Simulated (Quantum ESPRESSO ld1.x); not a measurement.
The numbers below are computed, except where a source is named.
Question: The aim is neutral americium in [Rn] 5f7 7s2. What will ld1.x (Quantum ESPRESSO 7.5) do with this input?

```
 &input
    iswitch=1,
    rel=0,
    lsd=1,
    dft='PZ',
    config='[Rn] 5f7 7s2',
    verbosity='high',
    atom='D2',
    prefix='ld1',
    max_out_wfc=37,
    file_charge='ld1.rho',
 /
```

Answer: Crashed. The symbol names no element; the program warns, takes a nuclear charge of zero and dies without a result.

Output (excerpt):

```
     Program LD1 v.7.5 starts

WARNING: Atom  D not found
```

Run on one thread of a shared host, so times are rough (Intel(R) Xeon(R) Processor @ 2.60GHz): 0.32 s of CPU time, 1.1 s wall, peak memory 56 MiB.
